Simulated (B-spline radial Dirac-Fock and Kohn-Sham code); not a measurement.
Muonic X-ray lines of ²⁶⁸Db

Nucleus: ²⁶⁸Db, Fermi distribution (skin thickness 2.3 fm), rms radius 5.9599 fm (empirical formula).

The run's input, task.json:

```json
{"items": [{
  "Z": 105,
  "q": 0,
  "cfg": [[1, 0, 2], [2, 0, 2], [2, 1, 6], [3, 0, 2], [3, 1, 6], [3, 2, 10], [4, 0, 2], [4, 1, 6], [4, 2, 10], [4, 3, 14], [5, 0, 2], [5, 1, 6], [5, 2, 10], [5, 3, 14], [6, 0, 2], [6, 1, 6], [6, 2, 3], [7, 0, 2]],
  "A": 268,
  "rrms": 5.9599,
  "do": "muonic",
  "nuclei": [[268, 268.125669, 5.9599, "empirical formula", "fermi"]]
}]}
```

Command: `python xray2_run.py task.json out`

Method: the Dirac equation of a negative muon with reduced mass in the field of a spherical finite nucleus, with the Uehling potential to all orders; nuclear polarisation, deformation, hyperfine structure, self-energy, higher-order vacuum polarisation, relativistic recoil and electron screening are left out. Computed with a radial finite-basis atomic code. For strongly deformed nuclei the low levels mix with nuclear rotations, which this model lacks.

```
    transition  energy (keV)  point nucleus, no QED (keV)
 2p3/2 → 1s1/2          7247                        29690
 2p1/2 → 1s1/2          6945                        27850
 3p3/2 → 1s1/2         11170                        34120
 3d5/2 → 2p3/2          3757                         4555
 3d3/2 → 2p1/2          3950                         6273
 4f7/2 → 3d5/2          1546                         1547
 4f5/2 → 3d3/2          1628                         1647
 5g9/2 → 4f7/2         712.3                        708.3
6h11/2 → 5g9/2         384.4                        382.7
```

The 2p fine-structure splitting is 301.4 keV, and 2s lies 2167 keV above 2p1/2.
